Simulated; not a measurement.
`[BH2][SbH][SiH3]` + `N=C(O)[SiH2][SiH3]` → `[SiH3][SbH][SiH3]` + `B[SiH2]C(=N)O`  (redistribution)

Computed with an electronic-structure code on PBE0-D4/def2-TZVP structures; ΔE is electronic, products minus reactants. CBS: MP2 limit from def2 TZ/QZ plus the TZ coupled-cluster correction, frozen cores. Functionals use def2-TZVPP. B3LYP here is the variant with VWN-RPA as its local correlation; programs differ in this. def2 core potentials past Kr. For Sb outer-core shells are correlated without core-valence functions, which leaves a few kJ/mol of doubt a bond. One conformer a species, not always the lowest.

Q: Is it downhill or uphill in electronic energy at CCSD(T)/CBS, and by how much? (An estimate is asked.)

A: The calculation gave: Uphill: ΔE = +17.7 kJ/mol.

Q: What do these levels give: B3LYP-D4, ωB97M-V, B2PLYP, PBE, r2SCAN, PBE0, HF/def2-TZVPP, MP2/def2-TZVPP, SCS-MP2/def2-TZVPP, SCS-MP2/def2-QZVPP, HF/CBS(def2), CCSD/CBS(def2)? (Estimate.)

A: Computed: B3LYP-D4 15.1, ωB97M-V 15.5, B2PLYP 17.7, PBE 20.6, r2SCAN 20.2, PBE0 19.0, HF/def2-TZVPP 11.0, MP2/def2-TZVPP 20.3, SCS-MP2/def2-TZVPP 17.6, SCS-MP2/def2-QZVPP 16.5, HF/CBS(def2) 11.2, CCSD/CBS(def2) 15.9 kJ/mol.

Largest T1 diagnostic among the species: 0.015.

In def2-TZVPP, CCSD(T) changes the Hartree–Fock value by +9.1 kJ/mol (the triples alone add +1.9 kJ/mol) and MP2 changes it by +9.2 kJ/mol.

Wall times of runs on species here (9 to 12 atoms): PBE0-D4/def2-TZVPP single point (4 runs), 2.6 to 3.5 s each; B97M-V/def2-TZVPP single point (2 runs), 10 to 13 s each; PBE0-D4/def2-TZVP relaxation (4 runs), 19 to 51 s each; PBE0-D4/def2-TZVP vibrational analysis (2 runs), 2.1 to 2.6 min each. They ran on 2 to 4 threads of Arm Neoverse V1 or Arm Neoverse V2. The hosts were shared with other jobs. The program was a development build.
